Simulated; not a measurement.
The numbers below are computed, except where a source is named.
Ionisation of the radon ion Rn+, [Hg] 6p5, to Rn2+, [Hg] 6p4, under several functionals. Dirac Kohn-Sham, spin-unpolarised, spherical densities, finite nucleus; open shells fill j = l - 1/2 first; a radial shooting solver on a logarithmic mesh with Libxc functionals.

| functional | E(Rn+) (hartree) | Exc (hartree) | IE (eV) | -e(HOMO) (eV) | <r> HOMO (bohr) | IE error (eV) |
|---|---|---|---|---|---|---|
| Wu-Cohen GGA | -23610.1560 | -422.5280 | 19.110 | 14.786 | 2.435 | +0.120 |
| PBEsol | -23605.5087 | -417.8334 | 19.099 | 14.779 | 2.437 | +0.109 |
| OLYP | -23619.5266 | -432.1455 | 18.931 | 14.614 | 2.435 | -0.059 |
| SOGGA | -23604.8355 | -417.1567 | 19.006 | 14.692 | 2.437 | +0.016 |
| BLYP | -23612.7622 | -425.1420 | 18.905 | 14.582 | 2.455 | -0.085 |
| exchange-only B88 | -23608.1076 | -420.4550 | 18.061 | 13.767 | 2.468 | -0.929 |
| exchange-only LDA | -23590.2759 | -402.4666 | 17.994 | 13.696 | 2.466 | -0.996 |
| exchange-only PBE | -23606.3480 | -418.6723 | 18.049 | 13.762 | 2.478 | -0.941 |
| PW91 | -23613.6583 | -426.0604 | 19.125 | 14.806 | 2.442 | +0.135 |

NIST Atomic Spectra Database: 19.0 eV (theoretical). Closest: SOGGA. The Delta-SCF values span 1.13 eV, the total energies 29.25 hartree. The highest occupied level is 6p3/2. Spin polarisation and multiplet splitting are left out, so open shells lie too high by an amount that depends on their filling.

Beside tabulated values, note that spin-unpolarised runs miss the spin-polarisation part of the exchange energy of open shells.

Time and hardware: 18 timed runs behind this took 0.12 to 0.14 s of wall time each (median 0.13 s), on one thread (processor not recorded).
